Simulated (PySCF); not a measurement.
H4BCl2NO (SMILES N.OB(Cl)Cl), singlet, geometry from GFN2-xTB. Base run: CCSD(T)/def2-SVP run with PySCF.

PySCF was given this input:
```python
from pyscf import gto, scf, cc

mol = gto.M(
    atom='''
B    -0.190393    0.182075   -0.244475
Cl    1.574003    0.614552    0.154417
Cl   -0.984474   -0.706332    1.189061
O    -0.944110    1.170090   -0.842188
H    -1.082361    1.970713   -0.340417
N    -0.050460   -0.997949   -1.385165
H    -0.955055   -1.100146   -1.843859
H     0.214761   -1.873086   -0.934838
H     0.658734   -0.722670   -2.063973
''',
    basis='def2-svp',
    charge=0,
    spin=0,
    verbose=4,
    max_memory=1800,
)

mf = scf.RHF(mol)
mf.kernel()

mycc = cc.CCSD(mf, frozen=13)
mycc.kernel()
et = mycc.ccsd_t()
print('E(CCSD(T)) = %.10f' % (mycc.e_tot + et))
```

Each row names what was changed in the base input (with any setting that the change needs).

```json
[
 {"change": "base", "ΔE vs base (kcal/mol)": "0.000", "MP2 correlation (Eh)": "-0.72626", "CC correlation without the perturbative part (Eh)": "-0.76903", "basis functions": "98", "core-seconds (rough)": "20"},
 {"change": "method = cisd", "ΔE vs base (kcal/mol)": "?", "MP2 correlation (Eh)": "-", "CC correlation without the perturbative part (Eh)": "-", "basis functions": "98", "core-seconds (rough)": "7"},
 {"change": "method = mp2", "ΔE vs base (kcal/mol)": "37.90", "MP2 correlation (Eh)": "-0.72626", "CC correlation without the perturbative part (Eh)": "-", "basis functions": "98", "core-seconds (rough)": "2"},
 {"change": "method = ccsd", "ΔE vs base (kcal/mol)": "11.07", "MP2 correlation (Eh)": "-0.72626", "CC correlation without the perturbative part (Eh)": "-0.76903", "basis functions": "98", "core-seconds (rough)": "10"}
]
```

**Question.** Complete the blanks.

**Answer.** 
- method = cisd, ΔE vs base (kcal/mol): 88.6
